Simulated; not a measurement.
Basis sets compared for cis-[Ni(H2O)2(en)2]2+ (C₄H₂₀N₄NiO₂²⁺). Charge 2, multiplicity 3. Geometry r2SCAN-D4/def2-SVP. The program on 2 threads of AMD EPYC 7R13 on a shared host and a share (18 GiB) of an NVIDIA H100 80GB HBM3; times are rough, and most runs start from earlier orbitals.

Cartesian coordinates in Å:
```
C -0.366 1.695 2.127
C 0.317 0.473 2.709
C 0.907 0.404 -2.584
C 1.765 -0.691 -1.984
N -0.125 1.725 0.661
N -0.195 -0.733 2.011
N -0.481 0.248 -2.080
N 1.673 -0.615 -0.503
Ni -0.354 -0.254 -0.036
O -2.485 -0.064 0.217
O -0.804 -2.295 -0.555
H -3.080 -0.734 0.587
H -3.070 0.645 -0.091
H -1.576 -2.601 -1.057
H -0.360 -3.107 -0.265
H 0.812 2.104 0.488
H -0.754 2.409 0.229
H -0.015 2.613 2.625
H -1.455 1.630 2.286
H 1.406 0.527 2.544
H 0.160 0.422 3.799
H -1.125 -0.955 2.384
H 0.380 -1.542 2.263
H -0.929 -0.519 -2.593
H -1.029 1.076 -2.330
H 0.956 0.377 -3.685
H 1.275 1.396 -2.271
H 1.387 -1.679 -2.292
H 2.805 -0.612 -2.340
H 2.297 0.127 -0.170
H 2.063 -1.470 -0.095
```

Single mean-field runs in def2-TZVP are fitted with def2-universal-jkfit. Another isomer (triplet) lies 0.03 eV lower at PBE0-D4/def2-TZVP; other spin states weren't run for this one.

```
           level  functions  energy (Eh)  HOMO (eV)  LUMO (eV)  wall time
 PBE-D4/def2-SVP        271   -2040.3797     -12.10     -10.35      3.1 s
PBE0-D4/def2-SVP        271   -2040.4508     -14.43      -8.11      3.5 s
```

Estimate the rows for PBE-D4/def2-TZVP (with forces), PBE0-D4/def2-TZVP.


```csv
level,functions,energy (Eh),HOMO (eV),LUMO (eV),wall time
PBE-D4/def2-TZVP (with forces),475,-2041.1931,-12.32,-10.70,5.5 s
PBE0-D4/def2-TZVP,475,-2041.2447,-14.53,-8.40,6.5 s
```
